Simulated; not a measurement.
`NC(O)=S` + SiH₄ → `NC([SiH3])=S` + H₂O  (formal exchange of groups at a C–O bond)

Isolated molecules relaxed with PBE0-D4/def2-TZVP; ΔE leaves out vibrations. CCSD(T)/CBS adds triple-zeta CCSD(T) − MP2 to the extrapolated MP2 energy (def2 sets, frozen cores). This one scheme is used for every species. One conformer a species, not always the lowest.

| species | MP2/def2-SVP energy (Eh) |
| --- | --- |
| `NC(O)=S` | -566.82290 |
| SiH₄ | -291.26947 |
| `NC([SiH3])=S` | -781.92121 |
| H₂O | -76.16208 |

Work out ΔE.

ΔE = (-781.92121) + (-76.16208) − (-566.82290) − (-291.26947) = 0.00908 Eh = +23.8 kJ/mol. CCSD(T)/CBS gives -8.4 kJ/mol.

Largest T1 diagnostic among the species: 0.018.

At CCSD(T), def2-SVP lies +34.1 kJ/mol from the extrapolated value and def2-TZVPP +7.9 kJ/mol. From PBE to PBE0 (25 % exact exchange), in def2-TZVPP and without D4, ΔE moves by +3.0 kJ/mol.

Wall times of runs on species here: PBE0-D4/def2-TZVP vibrational analysis (4 runs), 0.8 s to 2.5 min each. They ran on 2 threads of Arm Neoverse V1 (where recorded). Some shared hosts; development build.
